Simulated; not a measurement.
Results of a calculation; reference values are marked as such.
Problem. The mean radii <r> (bohr) of the occupied orbitals of an atom or ion are listed with their occupations. Level of theory: Dirac Kohn-Sham, BLYP, spin-unpolarised, spherical densities, finite nucleus; Fermi nuclear charge, rms radius of each element as measured or else 0.836 A^(1/3) + 0.57 fm (a radial shooting solver on a logarithmic mesh with Libxc functionals).

| orbital | occ. | <r> |
|---|---|---|
| 1s1/2 | 2 | 0.01106 |
| 2s1/2 | 2 | 0.04547 |
| 2p1/2 | 2 | 0.03592 |
| 2p3/2 | 4 | 0.04809 |
| 3s1/2 | 2 | 0.1195 |
| 3p1/2 | 2 | 0.1111 |
| 3p3/2 | 4 | 0.1328 |
| 3d3/2 | 4 | 0.1136 |
| 3d5/2 | 6 | 0.1197 |
| 4s1/2 | 2 | 0.2570 |
| 4p1/2 | 2 | 0.2531 |
| 4p3/2 | 4 | 0.2937 |
| 4d3/2 | 4 | 0.2862 |
| 4d5/2 | 6 | 0.2974 |
| 4f5/2 | 6 | 0.2781 |
| 4f7/2 | 8 | 0.2835 |
| 5s1/2 | 2 | 0.5161 |
| 5p1/2 | 2 | 0.5283 |
| 5p3/2 | 4 | 0.6118 |
| 5d3/2 | 4 | 0.6597 |
| 5d5/2 | 6 | 0.6871 |
| 6s1/2 | 2 | 1.114 |
| 6p1/2 | 2 | 1.221 |
| 6p3/2 | 4 | 1.493 |
| 5f5/2 | 6 | 0.8892 |
| 5f7/2 | 8 | 0.9162 |
| 7s1/2 | 2 | 3.139 |
| 6d3/2 | 1.2 | 2.417 |
| 6d5/2 | 1.8 | 2.698 |

Name the element and its charge. Open shells, if any, are shared by 2j + 1.

Solution. Z = 105, dubnium, charge 0: Db in [Rn] 5f14 6d3 7s2. The 1s radius gives Z: for a bare nucleus <r> = (2 gamma + 1)/(2Z) with gamma = sqrt(1 - (Z/c)^2), 0.01088 bohr for Z = 105, and screening makes it slightly larger (0.01106 here). The occupations add up to 105, and the charge is Z minus that.

Timing: the calculation behind this needed 0.21 s on one thread of Arm Neoverse V2. The host was shared with other jobs.
